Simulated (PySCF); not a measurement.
A side-by-side comparison of computed properties.

First species: arsine, AsH3.
Geometry (PBE0-D3(BJ)/def2-SVP, Å), atoms numbered from 1 in this order:
```
atom  x, y, z in Å
As1    0.010   -0.010    0.625
H2    -0.754   -1.009   -0.238
H3    -0.497    1.170   -0.196
H4     1.261   -0.142   -0.237
```

Second species: Zr(NCS)Cl3, CCl₃NSZr (singlet state).
SMILES: `S=C=[N][Zr]([Cl])([Cl])[Cl]`

Levels: CAM-B3LYP/def2-SVPD for dipole moment, HOMO energy, LUMO energy, HOMO–LUMO gap and static isotropic polarisability; TDDFT CAM-B3LYP/def2-SVPD for lowest singlet excitation; TDA CAM-B3LYP/def2-SVPD for lowest triplet excitation (Tamm–Dancoff); ΔSCF CAM-B3LYP/def2-SVPD for vertical ionisation energy. Geometries: PBE0-D3(BJ)/def2-SVP. All species are isolated and taken at one optimised geometry (atoms past krypton carry core potentials, spin–orbit coupling is left out); the electronic structure was computed with PySCF and density fitting.

Values for the first species:

| Quantity | Value |
| --- | --- |
| Dipole moment | 0.30 D |
| HOMO energy | -9.10 eV |
| LUMO energy | 1.13 eV |
| HOMO–LUMO gap | 10.23 eV |
| Lowest singlet excitation | 6.89 eV |
| Lowest triplet excitation (Tamm–Dancoff) | 5.87 eV |
| Static isotropic polarisability | 34.6 au |
| Vertical ionisation energy | 10.49 eV |

**Question.** Estimate the same properties for the second species, and the change in each.

**Answer.** 
| property | first | second | second less first |
| --- | --- | --- | --- |
| dipole moment | 0.30 D | 0.47 D | +0.17 D |
| HOMO energy | -9.10 eV | -9.45 eV | -0.35 eV |
| LUMO energy | 1.13 eV | -2.00 eV | -3.13 eV |
| HOMO–LUMO gap | 10.23 eV | 7.45 eV | -2.78 eV |
| lowest singlet excitation | 6.89 eV | 4.04 eV | -2.85 eV |
| lowest triplet excitation (Tamm–Dancoff) | 5.87 eV | 3.68 eV | -2.19 eV |
| static isotropic polarisability | 34.6 au | 134.4 au | +99.8 au |
| vertical ionisation energy | 10.49 eV | 10.15 eV | -0.34 eV |

On the first: The polarisability is 5.13 Å³ as a volume (1 au = 0.148185 Å³), or 0.96 au for each of the 36 electrons. The dipole matches unit charges of opposite sign 0.06 Å apart (1 e·Å = 4.8032 D). Relativistic effects, spin–orbit coupling among them, are left out although an element past zinc is present.

On the second: No computed singlet falls in the visible range (750 to 380 nm, 1.65 to 3.26 eV); S1 lies 0.78 eV above its blue end. The polarisability is 19.91 Å³ as a volume (1 au = 0.148185 Å³). Atoms past krypton carry effective core potentials; spin–orbit coupling is left out.

Time and hardware: of two timed runs behind this (TDDFT CAM-B3LYP/def2-SVPD; inputs of 4 to 7 atoms), the shorter took 2.9 s of wall time and the longer 1.9 min, on one thread of AMD EPYC 7B13 (where recorded). Some hosts were shared with other jobs.
